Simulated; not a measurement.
Consider the redistribution: `[OH][AlH][SiH2]O` + `C[CH2][Cd][CH3]` → `C[SiH2][AlH][OH]` + `C[CH2][Cd][OH]`.

Isolated molecules relaxed with PBE0-D4/def2-TZVP; ΔE leaves out vibrations. CBS: MP2 limit from def2 TZ/QZ plus the TZ coupled-cluster correction, frozen cores. DFT in def2-TZVPP. B3LYP here is the variant with VWN-RPA as its local correlation; programs differ in this. Elements past krypton have def2 core potentials. For Cd outer-core shells are correlated without core-valence functions, which leaves a few kJ/mol of doubt a bond. One conformer a species, not always the lowest.

| level | ΔE (kJ/mol) | difference from CCSD(T)/CBS |
| --- | --- | --- |
| PBE-D4 | 25.3 | -7.4 |
| BLYP-D4 | 27.6 | -5.1 |
| B97M-V | 26.1 | -6.6 |
| r2SCANh-D4 | 31.3 | -1.4 |
| ωB97X-V | 30.7 | -2.0 |
| B2PLYP | 34.4 | 1.7 |
| revPBE | 24.8 | -7.9 |
| r2SCAN | 29.4 | -3.3 |
| B3LYP | 33.4 | 0.7 |
| r2SCAN0 | 34.4 | 1.7 |
| CCSD(T)/def2-SVP | 20.3 | -12.4 |
| HF/def2-TZVPP | 41.1 | 8.4 |
| CCSD/def2-TZVPP | 37.7 | 5.0 |
| CCSD(T)/def2-TZVPP | 36.9 | 4.2 |
| HF/CBS(def2) | 39.2 | 6.5 |
| CCSD/CBS(def2) | 33.4 | 0.7 |
| CCSD(T)/CBS | 32.7 | 0 |

Largest T1 diagnostic among the species: 0.014.

From BLYP to BHLYP (50 % exact exchange), in def2-TZVPP and without D4, ΔE moves by +9.8 kJ/mol. Leaving LDA and LC-ωPBE aside and taking each functional with its dispersion term where it has one, the values, not all of them listed here, spread over 13.5 kJ/mol, from revPBE-D4 to BHLYP-D4. LDA lies +5.7 kJ/mol from PBE without D4. At CCSD(T), def2-SVP lies −12.4 kJ/mol from the extrapolated value and def2-TZVPP +4.2 kJ/mol.

CCSD(T)/CBS has its own doubt, a few kJ/mol and more with outer-core shells, so smaller differences from it don't rank the levels.

Wall times of runs on species here (9 to 12 atoms): revPBE-D4/def2-TZVPP single point (4 runs), 1.4 to 2.4 s each; PBE-D4/def2-TZVPP single point (4 runs), 1.8 to 3.1 s each; BHLYP-D4/def2-TZVPP single point (4 runs), 1.8 to 3.7 s each; CCSD(T)/def2-SVP single point (4 runs), 3 to 16 s each; PBE0-D4/def2-TZVP relaxation (4 runs), 21 to 53 s each; CCSD(T)/def2-TZVPP single point (4 runs), 81 s to 7.8 min each. They ran on 2 to 4 threads of various Arm Neoverse and Intel Xeon processors. The hosts were shared, and the program was a development build.
